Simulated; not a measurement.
Reactions of C₃H₈Cl₂InN, SMILES `CC(C)[NH][In]([Cl])[Cl]`.

Program: an electronic-structure code. Geometries: PBE0-D4/def2-TZVP. ΔE: electronic, gas phase. CCSD(T)/CBS adds triple-zeta CCSD(T) − MP2 to the extrapolated MP2 energy (def2 sets, frozen cores). This one scheme is used for every species. Elements past krypton have def2 core potentials. For Br, Cd, In, Zr outer-core shells are correlated without core-valence functions, which leaves a few kJ/mol of doubt a bond. Scalar relativity is left out up to krypton. Each species was taken in one conformer, which may not be the lowest.

```
                                                                                                   reaction  HF/CBS(def2) (kJ/mol)  CCSD(T)/CBS(def2) (kJ/mol)
                                         `CC(C)[NH][In]([Cl])[Cl]` + CH₄ → `[CH3][In]([Cl])[Cl]` + `CC(C)N`                      7                          26
                                          `CC(C)[NH][In]([Cl])[Cl]` + HBr → `[Cl][In]([Cl])[Br]` + `CC(C)N`                   -147                        -106
                        `CC(C)[NH][In]([Cl])[Cl]` + `[AlH2][SH]` → `[SH][In]([Cl])[Cl]` + `CC(C)[NH][AlH2]`                    -69                         -47
                    `CC(C)[NH][In]([Cl])[Cl]` + `[OH][Cd][OH]` → `CC(C)[O][Cd][OH]` + `[NH2][In]([Cl])[Cl]`                     -4                          16
                                   `CC(C)[NH][In]([Cl])[Cl]` + `N=C=O` → `O=C=[N][In]([Cl])[Cl]` + `CC(C)N`                    -72                         -34
                                          `CC(C)[NH][In]([Cl])[Cl]` + H₂S → `[SH][In]([Cl])[Cl]` + `CC(C)N`                    -96                         -69
                                `CC(C)[NH][In]([Cl])[Cl]` + fluoromethane → `[F][In]([Cl])[Cl]` + `CNC(C)C`                    -63                         -45
                                                `CC(C)[NH][In]([Cl])[Cl]` + H₂ → `[Cl][InH][Cl]` + `CC(C)N`                    -51                          -3
                                 `CC(C)[NH][In]([Cl])[Cl]` + `CCCCN` → `[NH2][In]([Cl])[Cl]` + `CCCCNC(C)C`                     -7                           2
`CC(C)[NH][In]([Cl])[Cl]` + `[NH2][Zr]([F])([F])[F]` → `CC(C)[NH][Zr]([F])([F])[F]` + `[NH2][In]([Cl])[Cl]`                     -9                          -7
```

Largest T1 diagnostic: 0.018, for `N=C=O`.

Wall-clock times of runs on species here (2 to 25 atoms): PBE0-D4/def2-TZVP relaxation (24 runs), 0.15 to 54 s each on 2 to 4 threads, plus one NVIDIA H100 GPU for 4 of the runs; PBE0-D4/def2-TZVP vibrational analysis (21 runs), 0.15 s to 4.3 min each on 2 to 4 threads, plus one NVIDIA H100 GPU for 2 of the runs. They ran on various AMD EPYC, Arm Neoverse and Intel Xeon processors (where recorded). Some hosts and some GPUs were shared, so the times are rough. The program was a development build.
